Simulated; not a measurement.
A set of 12 reactions (atomization), with CCSD(T)/CBS values in kJ/mol:

```
                                                   reaction      ΔE
                      `S[SiH]1CC1` → 2 C• + 6 H• + S• + Si•  3550.1
          `[CH2][Si](O)(F)F`• → C• + 2 F• + 3 H• + O• + Si•  3318.9
`CC(C)[O][Ga]([SH])[CH](C)C` → 6 C• + Ga• + 15 H• + O• + S•  9177.2
               `[AlH2]/[N]=C\S` → Al• + C• + 4 H• + N• + S•  2620.1
         `[CH3][Al]([CH3])[SnH3]` → Al• + 2 C• + 9 H• + Sn•  4128.8
                `[SeH]C1C[SiH2]1` → 2 C• + 6 H• + Se• + Si•  3379.3
                    `O[SiH2][GeH3]` → Ge• + 6 H• + O• + Si•  2725.8
                  `OC(=S)[TeH]` → C• + 2 H• + O• + S• + Te•  1941.1
       `[NH2][SnH]1[O][SiH2]1` → 5 H• + N• + O• + Si• + Sn•  2766.3
       `N[CH](O)[GeH2][F]` → C• + F• + Ge• + 6 H• + N• + O•  3791.9
               `N[SiH]([SiH3])Br` → Br• + 6 H• + N• + 2 Si•  3087.1
            `[NH2][Ga]([NH2])[SH]` → Ga• + 5 H• + 2 N• + S•  2853.2
```

Calculated with an electronic-structure code (gas phase, PBE0-D4/def2-TZVP geometries, no zero-point term in ΔE). CCSD(T)/CBS is the MP2 limit (def2-TZVPP, def2-QZVPP) plus CCSD(T) − MP2 in def2-TZVPP, frozen cores. This one scheme is used for every species, atoms too. Functionals use def2-TZVPP. B3LYP here is the variant with VWN-RPA as its local correlation; programs differ in this. No spin–orbit coupling; open shells (•) take unrestricted orbitals. Spin–orbit coupling would lower the free atoms: a little for Al, C, F, O, S, Si; clearly for Br, Ga, Ge, Se; strongly for Sn, Te. def2 core potentials past Kr. Bonds to Br, Ga, Ge, Se, Sn, Te are less sure, by a few kJ/mol each and by 10 to 20 or more in all where they break to atoms, as the def2 sets lack core-valence functions. Scalar relativity is left out up to krypton. One conformer a species, not always the lowest.

Problem. Give the mean, mean absolute and largest difference (level minus CCSD(T)/CBS, kJ/mol) for: r2SCAN-D4, PBE0-D4, ωB97M-V, PBE, r2SCAN, B3LYP, HF/def2-TZVPP, MP2/def2-TZVPP, SCS-MP2/def2-TZVPP, CCSD/def2-TZVPP, CCSD(T)/def2-TZVPP, SCS-MP2/def2-QZVPP, MP2/CBS(def2), CCSD/CBS(def2). (An estimate is asked.)

Solution. The calculation gave: 
| level | mean | mean absolute | largest |
| --- | --- | --- | --- |
| r2SCAN-D4 | -3.4 | 17.2 | -29.8 |
| PBE0-D4 | -21.4 | 31.5 | -67.4 |
| ωB97M-V | -6.9 | 14.2 | -27.3 |
| PBE | 18.5 | 42.0 | 84.2 |
| r2SCAN | -9.1 | 16.4 | -34.3 |
| B3LYP | -57.3 | 57.3 | -129.2 |
| HF/def2-TZVPP | -1048.6 | 1048.6 | -2367.8 |
| MP2/def2-TZVPP | -59.7 | 61.1 | -118.7 |
| SCS-MP2/def2-TZVPP | -68.1 | 68.1 | -131.1 |
| CCSD/def2-TZVPP | -158.3 | 158.3 | -319.6 |
| CCSD(T)/def2-TZVPP | -102.0 | 102.0 | -195.9 |
| SCS-MP2/def2-QZVPP | 0.4 | 11.4 | -38.5 |
| MP2/CBS(def2) | 42.3 | 48.4 | 110.3 |
| CCSD/CBS(def2) | -56.3 | 56.3 | -123.7 |

The largest T1 diagnostic in the set is 0.018, for Al• (customary mark 0.045).

CCSD(T)/CBS is a level of theory with its own doubt, and the functionals carry their triple-zeta basis error, so these figures describe this set and don't rank the functionals.

Wall-clock times of runs on species here (6 to 24 atoms): PBE0-D4/def2-TZVPP single point (12 runs), 2.5 to 8.5 s each on 2 to 4 threads, plus one NVIDIA H100 GPU for one of the runs; r2SCAN-D4/def2-TZVPP single point (12 runs), 3.5 to 9.1 s each on 2 to 4 threads, plus one NVIDIA H100 GPU for one of the runs; wB97M-V/def2-TZVPP single point (12 runs), 8.5 to 21 s each on 2 to 4 threads, plus one NVIDIA H100 GPU for one of the runs; MP2/def2-QZVPP single point (12 runs), 14 to 38 s each on 2 to 4 threads, plus one NVIDIA H100 GPU for one of the runs; CCSD(T)/def2-TZVPP single point (12 runs), 56 s to 6.1 min each on 2 to 4 threads, plus one NVIDIA H100 GPU for one of the runs; PBE0-D4/def2-TZVP vibrational analysis (7 runs), 86 s to 3.3 min each on 2 to 4 threads. They ran on various Arm Neoverse and Intel Xeon processors (where recorded). Some hosts and some GPUs were shared, and the program was a development build.
